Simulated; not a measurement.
All-electron atom: the platinum ion Pt2+ in [Xe] 4f14 5d8 (the NIST ground configuration).

Method: scalar-relativistic Kohn-Sham, PBE, spin-polarised, spherical densities, point nucleus; open shells are filled with parallel spins first (spin-orbit coupling, left out, can overturn this in heavy ions); computed with a radial shooting solver on a logarithmic mesh with Libxc functionals.

Energy parts (eV):
total: -501028.81
kinetic: 558939.98
electron-nucleus: -1243645.88
Hartree: 193298.72
exchange-correlation: -9621.63

Orbitals (lengths in bohr, moments of r in powers of bohr; r(max) is where P^2 peaks):
1s down: occ. 1; eigenvalue (eV) -78460.29; r(max) 0.01061; <r^2> 0.0004059
1s up: occ. 1; eigenvalue (eV) -78460.29; r(max) 0.01061; <r^2> 0.0004059
2s up: occ. 1; eigenvalue (eV) -13800.51; r(max) 0.06121; <r^2> 0.006199
2s down: occ. 1; eigenvalue (eV) -13800.37; r(max) 0.06121; <r^2> 0.006199
2p up: occ. 3; eigenvalue (eV) -11961.10; r(max) 0.05059; <r^2> 0.005202
2p down: occ. 3; eigenvalue (eV) -11960.99; r(max) 0.05059; <r^2> 0.005202
3s up: occ. 1; eigenvalue (eV) -3257.700; r(max) 0.1726; <r^2> 0.04002
3s down: occ. 1; eigenvalue (eV) -3257.651; r(max) 0.1726; <r^2> 0.04002
3p up: occ. 3; eigenvalue (eV) -2722.152; r(max) 0.1717; <r^2> 0.04106
3p down: occ. 3; eigenvalue (eV) -2722.096; r(max) 0.1717; <r^2> 0.04106
3d up: occ. 5; eigenvalue (eV) -2141.995; r(max) 0.1398; <r^2> 0.03401
3d down: occ. 5; eigenvalue (eV) -2141.897; r(max) 0.1398; <r^2> 0.03401
4s up: occ. 1; eigenvalue (eV) -716.5712; r(max) 0.3898; <r^2> 0.1944
4s down: occ. 1; eigenvalue (eV) -716.4392; r(max) 0.3898; <r^2> 0.1944
4p up: occ. 3; eigenvalue (eV) -540.9748; r(max) 0.4100; <r^2> 0.2220
4p down: occ. 3; eigenvalue (eV) -540.8530; r(max) 0.4100; <r^2> 0.2219
4d up: occ. 5; eigenvalue (eV) -327.8806; r(max) 0.4181; <r^2> 0.2535
4d down: occ. 5; eigenvalue (eV) -327.7395; r(max) 0.4182; <r^2> 0.2533
5s up: occ. 1; eigenvalue (eV) -123.1944; r(max) 0.8695; <r^2> 1.018
5s down: occ. 1; eigenvalue (eV) -122.2276; r(max) 0.8680; <r^2> 1.013
4f up: occ. 7; eigenvalue (eV) -91.1532; r(max) 0.3851; <r^2> 0.3252
4f down: occ. 7; eigenvalue (eV) -90.9392; r(max) 0.3850; <r^2> 0.3237
5p up: occ. 3; eigenvalue (eV) -77.3895; r(max) 0.9785; <r^2> 1.371
5p down: occ. 3; eigenvalue (eV) -76.1780; r(max) 0.9760; <r^2> 1.364
5d up: occ. 5; eigenvalue (eV) -26.4960; r(max) 1.246; <r^2> 2.815
5d down: occ. 3; eigenvalue (eV) -25.1356; r(max) 1.243; <r^2> 2.867

The highest occupied level is 5d down at -25.136 eV. For comparison, the ionisation energy in NIST's Atomic Spectra Database is 29 eV (theoretical). In exact Kohn-Sham theory the highest level is minus the ionisation energy, but local and semilocal functionals leave it too shallow, through self-interaction and a potential that decays too fast; potentials with the right tail come closer. Summed over all electrons, <r^2> = 42.42 bohr^2, which gives a Langevin (diamagnetic) susceptibility term of -33.6 x 10^-6 cm^3/mol.

Cost: the calculation behind this needed 0.4 s of wall time on one thread (processor not recorded).
